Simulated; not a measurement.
NiH2(CNMe)2 (C₄H₈N₂Ni). The state is a singlet with charge 0. Geometry PBE0-D4/def2-SVP; atoms count from 1.

```xyz
15

C    -1.532   -0.101   -0.494
C    -2.722    1.436   -2.188
C     1.045   -0.736    0.986
C     3.508   -0.092    1.395
N    -2.061    0.612   -1.270
N     2.170   -0.427    1.160
Ni   -0.662   -1.133    0.668
H    -0.953   -2.381    1.572
H    -1.726   -2.189    1.129
H    -3.778    1.139   -2.297
H    -2.242    1.376   -3.178
H    -2.692    2.487   -1.858
H     3.954   -0.754    2.156
H     3.592    0.947    1.750
H     4.099   -0.185    0.469
```

The restricted singlet is unstable towards broken spin symmetry in Hartree–Fock (as tested in another run); at PBE0-D4/def2-TZVP this wasn't settled. In the singlet, H8 and H9 lie 0.91 Å apart (atoms count from 1), so these atoms are partly bonded to each other. No other spin state of charge 0 was run. Another isomer (singlet) lies 0.59 eV lower at PBE0-D4/def2-TZVP; other spin states weren't run for this one.

Q: Estimate the Mulliken populations from the PBE0/def2-TZVP orbitals of the program.

A: 
```tsv
atom	charge (e)	d electrons
C1	-0.26	–
C2	-0.28	–
C3	-0.26	–
C4	-0.28	–
N5	-0.01	–
N6	-0.01	–
Ni7	0.17	9.00
H8	0.00	–
H9	0.00	–
H10	0.15	–
H11	0.15	–
H12	0.15	–
H13	0.15	–
H14	0.15	–
H15	0.15	–
```
Mulliken values and Mayer orders depend strongly on the basis.

Q: And the Mayer bond orders between bonded heavy atoms (over 0.3)?

A: C1–Ni7 0.79 (1.78 Å); C3–Ni7 0.79 (1.78 Å); C1–N5 2.25 (1.18 Å); C2–N5 0.96 (1.40 Å); C3–N6 2.25 (1.18 Å); C4–N6 0.96 (1.40 Å).
